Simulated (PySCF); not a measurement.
**CH₂AlO, SMILES `O=[CH][AlH-]` (charge -1, multiplicity 1)**

Calculation: B3LYP-D3(BJ)/def2-TZVPD run with PySCF.

```json
{
 "HOMO": "-0.25 eV",
 "total_energy": "-357.0204 Ha",
 "cost": "about 16 core-seconds (a rough figure)"
}
```

Bond lengths (Å): O1–C2 1.204, C2–Al3 1.967, C2–H4 1.273, Al3–H5 1.666. Bond angles (°): O1–C2–Al3 167.9, O1–C2–H4 115.3, Al3–C2–H4 73.5, C2–Al3–H5 86.1.
Charge -1, spin multiplicity 1.
